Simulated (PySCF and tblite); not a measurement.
C₈H₁₁N, numbered as in [CH3:1][NH:2][CH2:3][c:4]1[cH:5][cH:6][cH:7][cH:8][cH:9]1.

The ensemble was built from 90 distance-geometry starts (ETKDG and KDG, MMFF94s, GFN2-xTB) and rests on GFN2-xTB geometries. Free energies are PBE0-D3(BJ)/pcSseg-1 (IEF-PCM, chloroform) single points with GFN2-xTB rigid-rotor and vibrational terms (modes under about 100 cm⁻¹ blended into free rotors). Symmetry numbers and mirror images are counted. Conformers within 3 kcal/mol (GFN2-xTB free energy) were kept, 8 at most. GIAO shieldings: PBE0/pcSseg-1 (IEF-PCM, chloroform). Shifts are against TMS (¹H), TMS (¹³C), NH3 (¹⁵N) at the same level. Programs: PySCF with density fitting and tblite.

Torsions listed: C1–N2–C3–C4, N2–C3–C4–C5. Of a mirror pair one member is shown.

| conformer | shape | symmetry | E(GFN2) kcal/mol | E(DFT) kcal/mol |
| --- | --- | --- | --- | --- |
| 1 | -70°, 136° | C1 (pair) | 0.99 | 0.00 |
| 2 | -179°, 142° | C1 (pair) | 1.03 | 0.41 |
| 3 | -66°, 100° | C1 (pair) | 0.00 | 0.40 |

Problem. How much do the weights at 298.15 K and the averaged shift of H1 depend on how the conformers are weighted?

Solution. 
| weighting | 1 (%) | 2 (%) | 3 (%) | δ (ppm) | rms dipole (D) |
| --- | --- | --- | --- | --- | --- |
| DFT energy with thermal terms, symmetry and mirror images (full scheme) | 48 | 35 | 17 | 2.47 | 1.40 |
| DFT energy with symmetry and mirror images | 50 | 25 | 25 | 2.41 | 1.39 |
| bare DFT energy | 50 | 25 | 25 | 2.41 | 1.39 |
| GFN2-xTB energy with symmetry and mirror images | 14 | 13 | 73 | 2.34 | 1.20 |
| GFN2-xTB free energy | 17 | 23 | 60 | 2.40 | 1.24 |
| leading conformer alone | 100 | 0 | 0 | 2.28 | 1.52 |
| equal weights | 33 | 33 | 33 | 2.46 | 1.34 |
| full scheme, search stopped after three starts | 0 | 100 | 0 | 2.83 | 1.37 |

The largest departure from the full scheme, 0.36 ppm, comes with: full scheme, search stopped after three starts.


¹⁵N shifts are against a computed isolated NH3 molecule, about 20 ppm from the liquid.

Cost: the calculation behind this (20 atoms in its input) took 6.2 min on one thread of Arm Neoverse V1. The host was shared, so the time is rough.
